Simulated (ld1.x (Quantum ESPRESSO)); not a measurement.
**Before and after: ultrasoft potential for astatine (At)**

| Property | Result |
| --- | --- |
| Element | At |
| Generator | ld1.x (Quantum ESPRESSO) 7.5 |
| Type | ultrasoft |
| Functional | PBE |
| Relativity | scalar-relativistic |
| Frozen core | [Xe] 4f14 |
| Valence charge | 17 |
| Reference configuration | 5d10 6s2 6p5 |
| Partial waves | 6s (bound): rcut 1.20, rcutus 1.70 bohr; 6s channel at -1.1 Ry: rcut 1.20, rcutus 1.70 bohr; 6p (bound): rcut 1.40, rcutus 1.95 bohr; 6p channel at 3.45 Ry: rcut 1.40, rcutus 1.95 bohr; 5d (bound): rcut 0.90, rcutus 1.20 bohr; 5d channel at -0.45 Ry: rcut 0.90, rcutus 1.20 bohr |
| Local potential | all-electron potential smoothed inside 1.20 bohr (lloc = -1) |
| Core correction | Bessel-smoothed model core inside 0.80 bohr |
| Augmentation charge | PSQ, inside the norm-conserving radii |

All-electron outer shells of the reference configuration (PBE, scalar-relativistic, ld1.x):

| shell | level (eV) | outermost node (bohr) | outermost maximum (bohr) |
| --- | --- | --- | --- |
| 5s | -186.52 | 0.43 | 0.74 |
| 5p | -116.83 | 0.46 | 0.82 |
| 5d | -39.62 | 0.49 | 0.97 |
| 6s | -19.37 | 0.93 | 1.70 |
| 6p | -6.67 | 1.07 | 2.19 |

Change: core correction Bessel-smoothed model core inside 0.52 bohr.

Cutoffs: the cutoffs (Ry, on a coarse ladder) from which the occupation-weighted sum of valence levels, in a spherical-Bessel basis at the reference potential, stays within 10 and 1 mRy of its value at 400 Ry; they do not see the model core or the augmentation charge, which bear on the density cutoff. Errors are all-electron minus pseudo energies relative to the spin-unpolarised reference configuration.

Problem. How do hardness, ghosts and transferability respond?

Solution. The potential gets neither clearly harder nor softer (80 Ry and 180 Ry → 80 Ry and 180 Ry); both files keep a bound ghost (p, s); the errors of the 7 common tests hardly move. A model core, the more so a compact one, raises the density cutoff, which this test does not measure.

| quantity | base | changed |
| --- | --- | --- |
| cutoff, loose | 80 Ry | 80 Ry |
| cutoff, tight | 180 Ry | 180 Ry |
| bound ghosts | s, p | s, p |
| error for 5d10 6s2 6p4, meV [ΔE 10.48 eV] | -5.9 | -5.9 |
| error for 5d10 6s2 6p3, meV [ΔE 29.19 eV] | -21 | -22 |
| error for 5d10 6s2 6p2, meV [ΔE 56.81 eV] | -61 | -62 |
| error for 5d9 6s2 6p5, meV [ΔE 46.37 eV] | -60 | -61 |
| error for 5d10 6s1 6p5, meV [ΔE 24.02 eV] | -16 | -17 |
| error for 5d10 6s1 6p6, meV [ΔE 12.87 eV] | -8.4 | -8.7 |
| error for 5d9 6s2 6p6, meV [ΔE 34.75 eV] | -58 | -60 |
| s: phases at 2.15 bohr within 0.05 rad from the reference energy up to (Ry; the scan ends near 5) | 3.6 | 3.6 |
| p: phases at 2.15 bohr within 0.05 rad from the reference energy up to (Ry; the scan ends near 5) | to the end of the scan | to the end of the scan |
| d: phases at 2.15 bohr within 0.05 rad from the reference energy up to (Ry; the scan ends near 5) | to the end of the scan | to the end of the scan |
| lowest overlap eigenvalue by channel | s 0.43, p 0.48, d 0.82 | s 0.43, p 0.48, d 0.82 |

 A true bound ghost makes a file unfit for plane-wave use even where its test errors are small: the radial tests pick states by their node count and pass the ghost by.

Time and hardware: of two timed runs behind this, the shorter took 3.6 s of wall time and the longer 3.7 s, on one thread (processor not recorded).
